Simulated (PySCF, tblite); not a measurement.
Compound: C3H7B.
Bonds: B1–C2, C2–C3, C3–C4, C2–C4. Hydrogens: H5, H6 on B1; H7 on C2; H8, H9 on C3; H10, H11 on C4.

Computed with GFN2-xTB (tblite), gas phase: Langevin dynamics at 200 K from the optimised GFN2-xTB geometry, time step 0.5 fs, friction 0.01 fs⁻¹, 2000 steps. Over the second half of the run the saved frames average 220 K.

Frame at 250 fs, instantaneous temperature 170 K:
```
atom  x, y, z in Å
B1      1.396   -0.608    0.224
C2      0.058   -0.091   -0.316
C3     -1.248   -0.044    0.483
C4     -1.070   -1.063   -0.558
H5      1.402   -1.203    1.225
H6      2.431   -0.396   -0.349
H7      0.037    0.686   -1.065
H8     -1.815    0.865    0.285
H9     -1.141   -0.208    1.559
H10    -1.643   -0.998   -1.462
H11    -0.934   -2.108   -0.307
```

Frame at 425 fs, instantaneous temperature 243 K:
```
atom  x, y, z in Å
B1      1.398   -1.369    0.291
C2      0.335   -0.324   -0.071
C3     -1.049   -0.256    0.572
C4     -0.959   -0.770   -0.841
H5      1.000   -2.445    0.612
H6      2.544   -1.238    0.348
H7      0.759    0.592   -0.422
H8     -1.557    0.657    0.755
H9     -1.242   -0.996    1.346
H10    -1.379   -0.198   -1.647
H11    -1.010   -1.816   -0.935
```

Frame at 625 fs, instantaneous temperature 238 K:
```
atom  x, y, z in Å
B1      1.772   -1.376    0.591
C2      0.575   -0.417    0.192
C3     -0.883   -0.874    0.082
C4     -0.131   -0.705   -1.181
H5      1.570   -2.548    0.429
H6      2.763   -0.894    1.005
H7      0.704    0.613    0.459
H8     -1.685   -0.184    0.398
H9     -1.097   -1.894    0.501
H10    -0.303    0.150   -1.802
H11     0.067   -1.620   -1.704
```

Frame at 800 fs, instantaneous temperature 178 K:
```
atom  x, y, z in Å
B1      1.402   -0.472    0.579
C2     -0.067   -0.312    0.057
C3     -0.932   -1.484   -0.457
C4     -0.352   -0.552   -1.399
H5      1.902   -1.504    0.494
H6      1.999    0.439    0.992
H7     -0.556    0.559    0.433
H8     -2.025   -1.290   -0.298
H9     -0.627   -2.515   -0.414
H10    -1.071    0.133   -1.817
H11     0.462   -0.814   -2.036
```

Frame at 1000 fs, instantaneous temperature 228 K:
```
atom  x, y, z in Å
B1      1.106   -0.252   -0.114
C2     -0.459   -0.333   -0.042
C3     -1.315   -1.601   -0.134
C4     -1.074   -0.863   -1.353
H5      1.724   -1.173   -0.560
H6      1.733    0.680    0.370
H7     -0.980    0.511    0.381
H8     -2.284   -1.621    0.345
H9     -0.827   -2.506   -0.006
H10    -1.896   -0.332   -1.814
H11    -0.412   -1.382   -2.048
```

Task: What do single points at PBE0/def2-SVPD (PySCF, gas phase, TDDFT, vertical, frozen core in the response) give on these frames?

Result: 
```
t (fs)  GFN2-xTB E above start (eV)  DFT E above lowest frame (eV)  HOMO (eV)  LUMO (eV)  dipole (D)  S1 (eV)  f(S1)
   250                         0.16                           0.00      -8.26      -1.20        1.10     5.56  0.021
   425                         0.20                           0.08      -8.34      -1.26        1.17     5.53  0.004
   625                         0.21                           0.01      -8.35      -1.21        1.06     5.59  0.012
   800                         0.25                           0.14      -8.26      -1.21        1.06     5.61  0.031
  1000                         0.23                           0.02      -8.46      -1.15        1.33     5.72  0.001
```

The two levels order the frames alike by energy but for pairs within 0.08 eV at one level; measured from each level's lowest frame they differ by 0.05 eV at most. The HOMO–LUMO gap runs from 7.05 to 7.31 eV. These are instantaneous structures, not minima.

The cost below is that of the whole dynamics run. On Intel Xeon 6975P-C, one thread, shared host with 192 logical CPUs at a one-minute load of 184, this took 3.6 s and 0.19 GiB of memory at its peak.
